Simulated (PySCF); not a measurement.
[Mn(NH3)4]2+ (charge 2, multiplicity 4), TPSSh-D3(BJ)/def2-TZVP // PBE-D3(BJ)/def2-SVP run with PySCF. The run hit its time limit unfinished.

```python
import json, numpy as np
from pyscf import gto, dft
from fastk import lowrank_exchange
atoms = """
Mn    -0.000053    -0.000072    -0.000101
N      1.921053    -0.784225    -0.111477
H      1.980363    -1.783663    -0.378939
H      2.486414    -0.725179     0.754870
H      2.502751    -0.300881    -0.821821
N     -1.969425     0.592430     0.297392
H     -2.210672     0.869109     1.266503
H     -2.695315    -0.104483     0.050307
H     -2.219974     1.424599    -0.269442
N      0.634660     1.390852     1.407079
H      0.590931     1.019365     2.374893
H      0.084156     2.267664     1.451489
H      1.613401     1.716933     1.309779
N     -0.586304    -1.198906    -1.593048
H      0.139532    -1.378539    -2.310498
H     -1.397224    -0.857579    -2.140432
H     -0.874285    -2.147434    -1.286557
"""
def scf(charge, spin, dm0=None):
    mol = gto.M(atom=atoms, basis='def2-tzvp', ecp={}, charge=charge, spin=spin, verbose=4, max_memory=5040)
    mf = dft.KS(mol, xc='tpssh').density_fit(auxbasis="def2-universal-jkfit")
    mf.disp = 'd3bj'
    mf.grids.level = 3
    mf.conv_tol = 1e-8
    mf.max_cycle = 120
    mf.level_shift = 0.25
    mf.kernel(dm0)
    if not mf.converged:
        mf = mf.newton().run(mf.mo_coeff, mf.mo_occ).undo_soscf()
    return mf
mf = scf(2, 3)
lowrank_exchange(mf)  # same exchange matrices as the stock routine, built faster for response steps
mo, _, stable, _ = mf.stability(return_status=True)
if not stable:
    mf.kernel(mf.make_rdm1(mo, mf.mo_occ))
e, occ = np.ravel(mf.mo_energy), np.ravel(mf.mo_occ)
ev = 27.211386245988
occupied, empty = np.sort(e[occ > 0]) * ev, np.sort(e[occ == 0]) * ev
print("highest occupied levels (eV):", np.round(occupied[-6:], 3))
print("lowest empty levels (eV):", np.round(empty[:6], 3))
res = dict(converged=bool(mf.converged), energy=mf.e_tot, dispersion=float(mf.get_dispersion()) if mf.do_disp() else 0.0, nlc=bool(mf.do_nlc()), nao=mf.mol.nao, cycles=mf.cycles,
           occupied=occupied[-8:].tolist(), empty=empty[:8].tolist(), dipole=mf.dip_moment().tolist(), s2=float(mf.spin_square()[0]),
           mulliken=mf.mulliken_pop(verbose=3)[1].tolist(), meta_lowdin=mf.mulliken_meta(verbose=3)[1].tolist())
res["spin_pop"] = mf.mulliken_spin_pop(verbose=3)[1].tolist()
json.dump(res, open("result.json", "w"))
```

The last lines of the output:

```
  beta  nocc = 30  HOMO = -0.485234117230423  LUMO = -0.144371724178302
  HOMO = -0.48523411723  LUMO = -0.144371724178  gap/eV = 9.27534
cycle= 120 E= -1376.90423703047  delta_E= -0.000201  |g|= 0.0128  |ddm|= 0.0373
SCF not converged.
SCF energy = -1376.90423703047 after 120 cycles  <S^2> = 3.7653891  2S+1 = 4.0076872

******** <class 'pyscf.soscf.newton_ah.SecondOrderDFUKS'> ********
method = SecondOrderDFUKS
initial guess = minao
damping factor = 0
level_shift factor = 0.25
DIIS = <class 'pyscf.scf.diis.CDIIS'>
diis_start_cycle = 1
diis_space = 8
diis_damp = 0
SCF conv_tol = 1e-08
SCF conv_tol_grad = None
SCF max_cycles = 120
direct_scf = False
number electrons alpha = 33  beta = 30
XC library pyscf.dft.libxc version 7.1.2
    S. Lehtola, C. Steigemann, M. J. T. Oliveira, and M. A. L. Marques,  SoftwareX 7, 1–5 (2018)
XC functionals = tpssh
    V. N. Staroverov, G. E. Scuseria, J. Tao, and J. P. Perdew,  J. Chem. Phys. 119, 12129 (2003)
radial grids:
    Treutler-Ahlrichs [JCP 102, 346 (1995); DOI:10.1063/1.469408] (M4) radial grids

becke partition: Becke, JCP 88, 2547 (1988); DOI:10.1063/1.454033
grids dens level: 3
symmetrized grids: False
small_rho_cutoff = 0
******** <class 'pyscf.df.df_jk.DFUKS'> Newton solver flags ********
SCF tol = 1e-08
conv_tol_grad = None
max. SCF cycles = 120
direct_scf = False
max_cycle_inner = 12
max_stepsize = 0.05
ah_start_tol = 1e+09
ah_level_shift = 0
ah_conv_tol = 1e-12
ah_lindep = 1e-14
ah_start_cycle = 1
ah_max_cycle = 40
ah_grad_trust_region = 2.5
kf_interval = 4
kf_trust_region = 5
canonicalization = True
Set conv_tol_grad to 0.0001
  alpha nocc = 33  HOMO = -0.535759601236527  LUMO = -0.32535162578451
  beta  nocc = 30  HOMO = -0.482836813187976  LUMO = -0.391512171994172
  HOMO = -0.482836813188  LUMO = -0.391512171994  gap/eV = 2.48507
Initial guess E= -1376.90423703047  |g|= 0.0128061
macro= 0  E= -1376.90574114202  delta_E= -0.00150411  |g|= 0.0179734  3 KF 15 JK
macro= 1  E= -1376.90656798335  delta_E= -0.000826841  |g|= 0.00592188  3 KF 10 JK
macro= 2  E= -1376.90661691385  delta_E= -4.89305e-05  |g|= 0.00191595  3 KF 14 JK
macro= 3  E= -1376.90661825262  delta_E= -1.33877e-06  |g|= 0.000177405  2 KF 13 JK
macro= 4  E= -1376.90661825263  delta_E= -9.54969e-12  |g|= 3.60731e-05  1 KF 2 JK
Canonicalize SCF orbitals
macro X = 5  E=-1376.90661825263  |g|= 3.60731e-05  total 13 KF 60 JK
converged SCF energy = -1376.90661825263  <S^2> = 3.7688379  2S+1 = 4.0094079
```
